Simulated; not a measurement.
All-electron atom: Am80+ in [Ne] 3s2 3p3 (the NIST ground configuration).

Method: scalar-relativistic Kohn-Sham, BLYP, spin-polarised, spherical densities, finite nucleus; open shells are filled with parallel spins first (spin-orbit coupling, left out, can overturn this in heavy ions); Fermi nuclear charge, rms radius 5.9048 fm; computed with a radial shooting solver on a logarithmic mesh with Libxc functionals.

Energy parts (eV):
part                       energy
total                  -591526.16
kinetic                 741567.69
electron-nucleus      -1371727.59
Hartree                  44813.59
exchange-correlation     -6179.84

Orbitals (lengths in bohr, moments of r in powers of bohr; <r^-3> diverges for s and p1/2; r(90%) holds 90 % of the orbital's charge):
orbital  occ.  eigenvalue (eV)       <r^4>  <r^-3>  <1/r>  r(90%)
1s up       1        -133076.3   1.646e-07       -  130.0  0.0242
1s down     1        -133060.2   1.645e-07       -  130.0  0.0242
2s up       1        -31114.68  0.00002120       -  30.97  0.0845
2s down     1        -31102.94  0.00002117       -  30.97  0.0845
2p up       3        -26911.17  0.00001951   55780  25.42  0.0828
2p down     3        -26894.99  0.00001948   55760  25.42  0.0827
3s up       1        -12481.36   0.0005892       -  12.21   0.193
3s down     1        -12431.58   0.0005915       -  12.20   0.193
3p up       3        -11274.00   0.0006603   16200  10.65   0.199
3p down     0        -11224.80   0.0006640   16190  10.64   0.199

The highest occupied level is 3p up at -11274.0 eV. The spin density at the nucleus is -491.9 e/bohr^3 (1s -690.1, 2s 108.0, 3s 90.3). The density falls to 0.001 e/bohr^3 at r = 0.43 bohr. Spin moment in Bohr magnetons: 3.

Timing: the run behind this needed 0.08 s of wall time on one thread (processor not recorded).
